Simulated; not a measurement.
Input:

```yaml
crystal:
  periodic: [false, false, false]
  atoms:
    - { symbol: B, position_ang: [0.170886, 0.371579, -0.038912] }
    - { symbol: H, position_ang: [-0.241004, 0.422896, 1.084174] }
    - { symbol: F, position_ang: [1.427801, 0.631471, -0.317897] }
    - { symbol: F, position_ang: [-0.658674, 0.151297, -1.045366] }
    - { symbol: O, position_ang: [0.063517, -2.089715, 0.800465] }
    - { symbol: Al, position_ang: [-0.851055, -3.245048, -0.088509] }
    - { symbol: H, position_ang: [0.003501, -4.217543, -0.988418] }
    - { symbol: H, position_ang: [-2.428641, -3.277762, 0.067716] }
    - { symbol: H, position_ang: [-0.32503, -1.417775, 1.399447] }
basis:
  gaussian: { orbitals: def2-SVP }
hamiltonian:
  xc: pbe0
relax:
  f_tol: 0.03
  max_steps: 50
```

Command:

```bash
$ dft run input.yaml --threads 2 --pin off --max-ram 3072MiB --backend cpu --events-out ev --progress --plain --runs-dir out
```

Hardware: 2 threads of Arm Neoverse V1, on a shared host.

Q: Roughly how long does this run take, and how much memory?

A: 40 s, with a peak of 0.18 GiB, for 17 ionic steps.
